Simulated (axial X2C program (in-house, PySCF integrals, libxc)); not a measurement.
Results of a calculation; reference values are marked as such.
## DsH: input and output of an EOM-EA-CCSD run

Program: an axial X2C code built on PySCF integrals.

Input and command:
```json
{"zs": [110, 1], "q": 0, "bas": ["dyall-acv3z", "dyall-av3z"], "r0": 1.6, "eom": "ea", "thr": -2.0, "nmax": 92, "grid": [1, 0.96, 1.045, 0.92, 1.09, 1.15]}
```
```bash
python soeom.py task.json out
```

Keys: zs atomic numbers; q charge; bas basis sets; r0 starting distance in Å; eom kind of EOM run; thr threshold in hartree for freezing inner shells (an s shell follows its p shell); nmax most natural virtual spinors; grid distances as factors.

Output at R = 1.551 Å (near the PBE0 minimum at charge 0 of the determinant lowest at the starting distance; the state shown can have its own minimum elsewhere), reference DsH⁺:

```
two-component X2C + atomic mean field  HF
basis functions 256  fitting functions 1117  grid points 5061
iter        total energy     max residual
   1     -44955.972961061     2.02e+00
   2     -44956.019225735     1.39e-02
   3     -44956.019940500     2.55e-03
   4     -44956.020053105     2.57e-03
   5     -44956.020100238     3.78e-04
   6     -44956.020116928     1.57e-04
   7     -44956.020120363     8.43e-05
   8     -44956.020121219     3.63e-05
   9     -44956.020121456     2.34e-05
  10     -44956.020121532     6.12e-06
  11     -44956.020121540     1.82e-06
  12     -44956.020121541     6.80e-07
converged
one-electron -60463.94743873  Coulomb 16208.86263821  exact exchange -680.08653159  xc functional 0.00000000  nuclear repulsion 37.53029865  atomic mean-field constant -58.37908807
correlated 10  virtual 284  natural virtual 92  E(MP2) -0.300658140  MP2 remainder -0.032730274
iter   CCSD correlation   residual
   1     -0.263789919   1.31e-01
   2     -0.273426134   7.23e-02
   3     -0.276909472   4.30e-02
   4     -0.277501664   2.05e-02
   5     -0.277802786   1.00e-02
   6     -0.277842292   6.09e-03
   7     -0.277882538   3.44e-03
   8     -0.277918827   1.89e-03
   9     -0.277914424   1.07e-03
  10     -0.277919448   5.84e-04
  11     -0.277924313   2.84e-04
  12     -0.277926046   1.12e-04
  13     -0.277928038   6.19e-05
  14     -0.277928134   3.59e-05
  15     -0.277928469   1.80e-05
  16     -0.277928509   9.04e-06
  17     -0.277928580   5.88e-06
  18     -0.277928610   3.89e-06
  19     -0.277928619   2.66e-06
(T) -0.013674068  T1 0.0288  D1 0.0567  max T2 0.144
EOM-EA-CCSD roots
2*Omega      energy/Eh   energy/eV  one-particle weight
    1      -0.27202189     -7.4021      0.960
    1      -0.19232637     -5.2335      0.886
    1      -0.17030131     -4.6341      0.078
    1      -0.14408704     -3.9208      0.006
    1      -0.10957805     -2.9818      0.007
    3      -0.18861205     -5.1324      0.001
    3      -0.17372705     -4.7274      0.105
    3      -0.15449404     -4.2040      0.785
    3      -0.13963771     -3.7997      0.056
    5      -0.34662210     -9.4321      0.926
    5      -0.16013914     -4.3576      0.001
    7      -0.18953264     -5.1574      0.000
```
T1 in the output is the amplitude norm over the root of the electron number; divide by √2 for the Lee–Taylor value.

Reference electrons by ω block (each with its −ω partner): 1/2: 29, 3/2: 17, 5/2: 7, 7/2: 2. Root energies count from the CCSD energy of the reference. Roots of positive energy are unbound. The reference need not be the lowest state of its species. All roots sought are printed; those with a small one-particle weight need a further excitation, are placed far too high, and may in truth lie low or lowest. Inner shells are frozen, and levels at this size can be off by some tenths of an eV.

The calculation behind this (2 atoms in its input) needed 22 s of wall time on one thread of Intel Xeon at 2.3 GHz. The host was shared, so the time is rough.
